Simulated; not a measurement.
Species: Po. Configuration: [Hg] 6p2 6d2 (not the ground configuration).

Method: Dirac Kohn-Sham, B86b exchange with PBE correlation, spin-unpolarised, spherical densities, finite nucleus; open shells fill j = l - 1/2 first; Fermi nuclear charge, rms radius 5.5628 fm; computed with a radial shooting solver on a logarithmic mesh with Libxc functionals.

Energy parts (eV):
total: -605219.69
kinetic: 710169.83
electron-nucleus: -1535758.76
Hartree: 231478.36
exchange-correlation: -11109.12

Orbitals (lengths in bohr, moments of r in powers of bohr; <r^-3> diverges for s and p1/2):
orbital  occ.  eigenvalue (eV)       <r^4>  <r^-3>      <r^2>  small-component weight
1s1/2       2        -93048.69   3.139e-07       -  0.0003357                1.03e-01
2s1/2       2        -16784.67  0.00004449       -   0.005019                2.39e-02
2p1/2       2        -16142.44  0.00002605       -   0.003516                2.40e-02
2p3/2       4        -13685.96  0.00004325   25480   0.004694                2.10e-02
3s1/2       2        -4078.061    0.001599       -    0.03249                8.09e-03
3p1/2       2        -3785.564    0.001378       -    0.02944                8.04e-03
3p3/2       4        -3233.668    0.001999    6077    0.03572                7.15e-03
3d3/2       4        -2752.898    0.001301    1070    0.02715                7.04e-03
3d5/2       6        -2636.348    0.001452   863.7    0.02885                6.81e-03
4s1/2       2        -953.3217     0.03445       -     0.1546                2.82e-03
4p1/2       2        -825.1656     0.03603       -     0.1562                2.72e-03
4p3/2       4        -688.2682     0.05122    1516     0.1866                2.38e-03
4d3/2       4        -479.4425     0.05785   244.0     0.1921                2.17e-03
4d5/2       6        -453.8947     0.06413   192.2     0.2024                2.09e-03
4f5/2       6        -182.3581     0.08913   43.52     0.2161                1.73e-03
4f7/2       8        -176.3802     0.09417   41.15     0.2222                1.70e-03
5s1/2       2        -177.6369      0.7725       -     0.7353                7.89e-04
5p1/2       2        -132.4856       1.014       -     0.8318                7.00e-04
5p3/2       4        -105.3708       1.502   296.5      1.010                5.91e-04
5d3/2       4         -41.6191       3.774   33.78      1.520                4.03e-04
5d5/2       6         -38.1670       4.343   26.00      1.627                3.79e-04
6s1/2       2         -22.5363       30.37       -      4.507                1.41e-04
6p1/2       2         -12.5198       65.56       -      6.442                9.80e-05
6p3/2       0          -9.5952       109.1   30.76      8.262                7.63e-05
6d3/2       2          -1.1429        2991  0.8277      39.93                1.49e-05
6d5/2       0          -1.0605        3453  0.6181      43.07                1.36e-05
7s1/2       0          -2.8274        1986       -      36.31                1.73e-05
7p1/2       0          -1.3524        5796       -      61.36                1.02e-05
7p3/2       0          -1.0884        8495   2.962      74.31                8.87e-06

The highest occupied level is 6d3/2 at -1.143 eV. The configuration is held as typed, so some empty levels lie below it. Summed over all electrons, <r^2> = 131.8 bohr^2, which gives a Langevin (diamagnetic) susceptibility term of -104 x 10^-6 cm^3/mol.

The calculation behind this took 0.29 s of wall time on one thread (processor not recorded).
